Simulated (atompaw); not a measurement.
Pseudopotential generation for technetium: PAW (atompaw), LDA (PW92), scalar-relativistic.

atompaw 4.2.0.5 was run on this input:

```
Tc 43
LDA-PW scalarrelativistic loggrid 1500 logderivrange -5 5 251
5 5 4 0 0 0
5 0 1.5
5 1 0.5
4 2 5
0 0 0
c
c
c
c
v
c
c
v
v
c
v
2
2.95 2.90 2.25 1.90
y
0.05
n
n
y
1.1
n
custom polynom2 7 10 vanderbiltortho sinc
3 -0.5 ultrasoft
2.95
2.95
1.75
2.95
2.95
2.30
PWSCFOUT
UPFDX 0.0125d0 UPFXMIN -7.d0 UPFZMESH 43.d0
END
```

Command:

```bash
atompaw < Tc.input > Tc.log
```

Resulting log (summary file):

```
Completed calculations for Tc (AE)

 Exchange-correlation type: LDA, Perdew-Wang correlation

 Radial integration grid is logarithmic
 r0 =   2.0011262E-04 h =   8.6048428E-03   n =      1500 rmax =   8.0000000E+01

 Scalar relativistic calculation

 AEatom converged in  30 iterations
   nz     =  43.00
   delta  =       6.910363876876E-16

 All Electron Orbital energies:
  n  l      occupancy      energy
  1  0      2.0000000E+00 -1.5317980E+03
  2  0      2.0000000E+00 -2.1864439E+02
  3  0      2.0000000E+00 -3.8087375E+01
  4  0      2.0000000E+00 -5.4494661E+00
  5  0      1.5000000E+00 -4.2246870E-01
  2  1      6.0000000E+00 -1.9583320E+02
  3  1      6.0000000E+00 -3.0599808E+01
  4  1      6.0000000E+00 -3.3922416E+00
  5  1      5.0000000E-01 -1.4055796E-01
  3  2      1.0000000E+01 -1.8442347E+01
  4  2      5.0000000E+00 -5.5256660E-01

 Total energy
   Total                    :    -8562.37826719878103

 ---
 Completed calculations for Tc (SC)

 Exchange-correlation type: LDA, Perdew-Wang correlation

 Radial integration grid is logarithmic
 r0 =   2.0011262E-04 h =   8.6048428E-03   n =      1500 rmax =   8.0000000E+01

 Scalar relativistic calculation

 SCatom converged in   4 iterations
   nz     =  43.00
   delta  =       2.052716817349E-16

 Valence Electron Orbital energies:
  n  l      occupancy      energy
   5  0      1.5000000E+00 -4.2246870E-01
   4  1      6.0000000E+00 -3.3922416E+00
   5  1      5.0000000E-01 -1.4055796E-01
   4  2      5.0000000E+00 -5.5256660E-01

 Total energy
   Total                    :    -8562.37826721612146
   Valence                  :     -342.37177854108074

 PAW parameters:
       lmax =            2
         rc =    2.9633097809409743
        irc =         1117
   rc_shape =    2.9127450568440052
    rc_vloc =    2.2500004942791465
    rc_core =    1.9106101197083887
   Vloc: Non norm-conserving form with l= 3;e=  -5.0000E-01
   Projector type: improved polynomial pseudization + Vanderbilt ortho.
   Sinc^2 compensation charge shape zeroed at   2.9127E+00

 Number of basis functions     6
 No.   n  nodes  l      Energy         Cp coeff         Occ
  1    5    4    0   -0.4224687E+00  0.2702222E+03  0.1500000E+01
  2  999    5    0    0.5000000E-01  0.4157009E+02  0.0000000E+00
  3    4    2    1   -0.3392242E+01 -0.1637836E+01  0.6000000E+01
  4    5    3    1   -0.1405580E+00  0.1099071E+02  0.5000000E+00
  5    4    1    2   -0.5525666E+00 -0.3958908E+00  0.5000000E+01
  6  999    2    2    0.1100000E+01 -0.1629514E+01  0.0000000E+00

 Eigenvalues of overlap operator (in the basis of projectors):
    1        2.98018651E-01
    2        7.34982259E-01
    3        3.03241824E+00
    4        1.04339631E+02
    5        3.77885722E+02
    6        4.90334499E+02

 Orbital leakage outside PAW augmentation regions
   orb  is_core?  %out_of_sphere
   1 0    T           0.00
   2 0    T           0.00
   3 0    T           0.00
   4 0    T           0.03
   5 0    F          53.96
   2 1    T           0.00
   3 1    T           0.00
   4 1    F           0.18
   5 1    F          81.52
   3 2    T           0.00
   4 2    F           7.64

 Summary of PAW energies
   Total valence energy     :   -342.37127434593140
   Smooth energy            :     -1.69314401181922
   One center               :   -340.67813033411215
   Smooth kinetic           :     20.41951713308530
   Vloc energy              :    -15.88302366751564
   Smooth exch-corr         :     -7.25707015777025
   One-center xc            :   -240.32923133728858
```

The run took about 3.9 s on one core of a shared server CPU.
